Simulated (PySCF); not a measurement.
# How the electrostatic solvation energy scales with the dielectric constant

System: C4H9NSi (SMILES C=C[SiH](N)C=C), singlet, geometry from GFN2-xTB. Level: PySCF with B3LYP/6-31G. Sums are taken with unrounded values, so a last digit can differ.

IEF-PCM at a fixed geometry gives E(solvent) - E(gas) = -3.98 kcal/mol in tetrahydrofuran (ε = 7.4257). Other solvents: chloroform (ε = 4.7113), n-hexane (ε = 1.8819).

Estimate the other solvents by scaling with f(ε) = (ε - 1)/(2ε + 1) (Onsager, for a dipole).

f = 0.4054 for tetrahydrofuran; each estimate is -3.98 × f(ε)/0.4054.
| solvent | f(ε) | estimate (kcal/mol) | IEF-PCM run (kcal/mol) |
|---|---|---|---|
| chloroform | 0.3561 | -3.50 | -3.44 |
| n-hexane | 0.1851 | -1.82 | -1.69 |
The scaling leaves out higher multipoles, the cavity's shape and the solute's polarisation. Cavity and dispersion terms are in neither column.
